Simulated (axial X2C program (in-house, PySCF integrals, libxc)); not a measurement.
## Excited states of DsN⁻ by EOM-EE-CCSD

Computed with an axial X2C code built on PySCF integrals: two-component X2C with atomic mean-field Coulomb and Gaunt terms, Gaussian nuclei, basis Ds dyall-acv3z, N dyall-av3z with contracted cores.

R = 1.709 Å (near the PBE0 minimum at charge -1 of the determinant lowest at the starting distance; the state shown can have its own minimum elsewhere).

Hartree–Fock spinors of DsN⁻ (one of each Kramers pair; a window near the gap, which can cut inner shells):

```csv
ω,occupied,ε (eV),character
3/2,yes,-7.98,"80% Ds d, 16% N p"
1/2,yes,-7.51,"53% N p, 32% Ds d, 5% Ds s"
3/2,yes,-5.45,"62% Ds d, 31% N p, 2% Ds p"
1/2,yes,-5.42,"45% Ds s, 26% Ds d, 19% N p"
5/2,yes,-4.18,97% Ds d
1/2,yes,-2.62,"39% Ds p, 30% N p, 18% Ds d"
1/2,no,2.08,99% Ds p
3/2,no,2.11,100% Ds p
1/2,no,2.11,100% Ds p
1/2,no,4.21,"88% Ds s, 6% Ds p, 4% N p"
3/2,no,4.94,"86% Ds p, 7% N p, 7% Ds d"
1/2,no,4.97,"67% Ds p, 27% N p, 4% Ds s"
```

Vertical excitation energies from the closed-shell determinant state of DsN⁻:

```tsv
Ω	excitation (eV)	cm⁻¹	hole of the leading pair	particle of the leading pair	weight of the pair (for Ω = 0 its time-reversed partner can hold as much again)	singles weight
1	1.475	11898	27% Ds pπ, 23% N pπ, 20% Ds dπ	36% Ds dπ, 29% N pπ, 25% Ds pπ	0.92	0.95
2	1.785	14401	27% Ds pπ, 24% N pπ, 19% Ds dπ	33% Ds dπ, 29% Ds pπ, 29% N pπ	0.94	0.94
0⁻	2.015	16251	27% Ds pπ, 23% N pπ, 20% Ds dπ	34% Ds pσ, 18% Ds dσ, 14% Ds sσ	0.47	0.95
1	2.167	17475	27% Ds pπ, 23% N pπ, 20% Ds dπ	39% Ds pσ, 16% Ds sσ, 15% Ds dσ	0.76	0.94
0⁺	2.285	18428	27% Ds pπ, 22% N pπ, 21% Ds dπ	44% Ds pσ, 14% Ds pπ, 14% Ds sσ	0.47	0.94
1	2.446	19725	27% Ds pπ, 24% N pπ, 18% Ds dπ	62% Ds pσ, 36% Ds pπ	0.64	0.94
0⁻	2.452	19774	27% Ds pπ, 24% N pπ, 18% Ds dπ	93% Ds pπ	0.47	0.94
1	2.459	19834	27% Ds pπ, 24% N pπ, 18% Ds dπ	88% Ds pπ, 10% Ds pσ	0.77	0.94
0⁺	2.484	20031	27% Ds pπ, 24% N pπ, 18% Ds dπ	65% Ds pπ, 34% Ds pσ	0.47	0.94
0⁻	2.501	20174	27% Ds pπ, 24% N pπ, 18% Ds dπ	89% Ds pσ	0.47	0.94
2	2.509	20233	27% Ds pπ, 24% N pπ, 18% Ds dπ	94% Ds pπ	0.94	0.94
```

This point took 99 s on 1 thread of Arm Neoverse V1, on a shared host.

Reference electrons by ω block (each with its −ω partner): 1/2: 32, 3/2: 17, 5/2: 8, 7/2: 2. 16 electrons of DsN⁻ correlated (inner shells frozen), 88 natural virtual spinors (a truncated set); levels can be off by some tenths of an eV. Roots sought by Ω: (0: 5, 1: 4, 2: 3, 3: 1); the list ends where they run out and leaves out roots under 60 % singles weight. The solver can skip a root, and states that need a further excitation, which the method places far too high, are missing though they may lie low or lowest. T1 of the reference 0.031 (Lee–Taylor). The highest Hartree–Fock level of the anion lies at -2.62 eV; relaxation, partly offset by correlation, puts the detachment threshold some tenths of an eV to over one eV lower in magnitude, and states above it are held by the basis set and are not bound. Number of frozen shells: Ds 6 s, 5 p, 3 d, 2 f; N 1 s. Large amplitudes in the reference (orbital relaxation or multireference character) lower the reliability.
